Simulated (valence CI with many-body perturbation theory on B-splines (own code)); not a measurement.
Results of a calculation; reference values are marked as such.
# Fr VI in three bases

Method: relativistic CI+MBPT: four valence electrons over a frozen Dirac-Fock core [Xe] 4f14 5d10, a basis of 9 s, 9 p, 8 d, 6 f, 3 g, 1 h functions for each j, with the one-electron correlation potential Σ1, the two-electron term Σ2, the three-electron term Σ3, Breit, model QED; selected CI, second order for the rest, scaled by the run's own slope (own B-spline code, finite nucleus).

With an open or low-lying f shell, different configurations can be misplaced against each other by up to about 5,000 cm⁻¹. No measured spectrum was set against this ion. As an estimate, levels hold to about 250 cm⁻¹ or 0.2 % of their energy and the worst to 1 %, as in measured heavy ions of charge 2 to 7; those with d or f electrons hold less well.

The reference run has the lowest level (6s^2 6p1/2^2) J=0 and an ionisation energy of 68.0996 eV. Its largest variational space holds 20000 state functions.

Levels are named by their leading jj configuration (3d3/2^4 stands for four electrons in 3d with j = 3/2), which in mixed levels can hold well under half, so a name can repeat and another be missing. Letters in brackets count levels of one name in rising energy.

Changed runs:
A. basis 6 s, 6 p, 5 d, 3 f, 1 g
B. basis 5 s, 5 p, 4 d, 2 f

Excitation energies of the reference run in cm⁻¹, and shifts in cm⁻¹:

```csv
Level,Reference,A,B
(6s^2 6p1/2 6p3/2) J=1,43034,-81,-279
(6s^2 6p1/2 6p3/2) J=2,48919,-27,-39
(6s^2 6p3/2^2) J=2,97113,-78,-163
(6s^2 6p3/2^2) J=0,112256,+15,+396
(6s 6p1/2^2 6p3/2) J=2,154069,-199,-512
(6s 6p1/2^2 6p3/2) J=1,172876,-75,-62
(6s 6p1/2 6p3/2^2) J=2 [a],192569,-217,-602
(6s^2 6p1/2 6d3/2) J=2,196390,-34,-206
(5f5/2 6s^2 6p1/2) J=3,197516,+379,+1518
(6s 6p1/2 6p3/2^2) J=3,202293,-126,-336
(5f7/2 6s^2 6p1/2) J=3,203408,+399,+1445
(5f7/2 6s^2 6p1/2) J=4,205387,+525,+1885
Ionisation energy (eV),68.0996,-0.0299,-0.1091
```

Time and hardware: 3 timed runs behind this took 2 to 4.1 min of wall time each, on one thread of Arm Neoverse N1. The hosts were shared, so the times are rough.
